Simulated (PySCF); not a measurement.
Intended: H$_{4}$GeMgO, singlet, at a GFN2-xTB geometry (such geometries of metal compounds can be far from the true shape), CAMB3LYP/6-31G, TDA (PySCF).

The PySCF input:
```python
from pyscf import gto, scf, dft, tdscf

mol = gto.Mole()
mol.atom = '''
    Mg   -0.374688    1.190342   -0.343930
    O    -0.382291    2.346290   -1.571827
    H    -0.398683    3.011940   -2.247794
    Ge    0.211736   -0.976620    0.522188
    H     1.047107   -1.824913   -0.410027
    H     1.036286   -1.049660    1.789384
    H    -0.905672   -1.939961    0.860201
'''
mol.basis = '6-31g'
mol.charge = 0
mol.spin = 0
mol.verbose = 3
mol.build()

mf = dft.RKS(mol)
mf.xc = 'camb3lyp'
mf.max_cycle = 2
mf.kernel()
td = mf.TDA()
td.nstates = 5
td.kernel()
td.analyze()
```

What the program printed (banner, timings and long lists left out):

```
SCF not converged.
SCF energy = -2353.93420964821

WARN: Ground state SCF is not converged

Excitation energies (eV)
[0.28114296 0.94588877 1.55111968 1.71530245 2.72723526]

** Singlet excitation energies and oscillator strengths **
Excited State   1:      0.28114 eV   4410.01 nm  f=0.0062
Excited State   2:      0.94589 eV   1310.77 nm  f=0.0013
Excited State   3:      1.55112 eV    799.32 nm  f=0.0260
Excited State   4:      1.71530 eV    722.81 nm  f=0.0329
Excited State   5:      2.72724 eV    454.61 nm  f=0.0948
```

**Question.** What went wrong, and how is it mended?

**Answer.** The response ran on an unconverged SCF. The run doesn't converge: `WARN: Ground state SCF is not converged`. Mend: converge the SCF first.
```diff
 mf.xc = 'camb3lyp'
-mf.max_cycle = 2
 mf.kernel()
```
The mended run converges to -2354.43002 Eh.
